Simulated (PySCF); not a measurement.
## C2H4Si2 (charge 0, multiplicity 1)

All values below come from B3LYP-D3(BJ)/def2-TZVP in PySCF. The structure was drawn as C1=[SiH]C=[SiH]1. In this run the ring is a planar rhombus with four equal C–Si bonds and a cross-ring Si···Si distance about as short as a single bond.

```json
{
 "HOMO": "-4.79 eV",
 "dipole_moment": "0.00 D",
 "LUMO": "-2.24 eV",
 "HOMO–LUMO gap": "2.56 eV",
 "total_energy": "-657.5795 Ha",
 "cost": "very roughly 40 core-seconds"
}
```

```xyz
8

C     -0.8480    -1.0301     0.0566
Si    -0.8995     0.7421     0.0297
C      0.8481     1.0301    -0.0537
Si     0.8995    -0.7421    -0.0291
H     -1.5290    -1.8574     0.1004
H     -2.0440     1.6861     0.0641
H      1.5291     1.8574    -0.0985
H      2.0437    -1.6862    -0.0696
```
Charge 0, spin multiplicity 1.
